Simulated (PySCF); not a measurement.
The aim was a calculation of C3H7Si, charge +1, singlet, at a GFN2-xTB geometry (a state made from the parent by changing its charge) with WB97X/6-31G, TDA (PySCF).

Input for PySCF:
```python
from pyscf import gto, scf, dft, tdscf

mol = gto.M(
    atom='''
C     0.10356918   -1.24085052    0.52503153
C     1.21828014   -0.19107057    0.22537892
Si   -0.08537657    1.02288691   -0.43280626
C    -1.16365139   -0.46343032    0.05155500
H     0.05519672   -1.49141152    1.58048250
H     0.24949851   -2.15910723   -0.03586660
H     1.96268013   -0.53539793   -0.49213124
H     1.77010871    0.12635156    1.10982334
H    -0.19682549    2.35814373   -0.99778320
H    -1.89357284   -0.29256870    0.84246239
H    -1.70100141   -0.95431819   -0.75949220
''',
    basis='6-31g',
    charge=1,
    verbose=3,
)

mf = dft.RKS(mol)
mf.xc = 'wb97x'
mf.max_cycle = 2
mf.kernel()
td = mf.TDA()
td.nstates = 5
td.kernel()
td.analyze()
```

It wrote (shortened):

```
SCF not converged.
SCF energy = -407.575062849139

WARN: Ground state SCF is not converged

Excitation energies (eV)
[3.04493966 3.51544342 4.02726214 4.12378675 5.80671397]

** Singlet excitation energies and oscillator strengths **
Excited State   1:      3.04494 eV    407.18 nm  f=0.0000
Excited State   2:      3.51544 eV    352.68 nm  f=0.0068
Excited State   3:      4.02726 eV    307.86 nm  f=0.0000
Excited State   4:      4.12379 eV    300.66 nm  f=0.0182
Excited State   5:      5.80671 eV    213.52 nm  f=0.0810
```

Problem. Why isn't this the intended calculation, and what should change?

Solution. The response ran on an unconverged SCF. The run doesn't converge: `WARN: Ground state SCF is not converged`. Mend: converge the SCF first.
```diff
 mf.xc = 'wb97x'
-mf.max_cycle = 2
 mf.kernel()
```
The mended run converges to -407.58051 Eh.
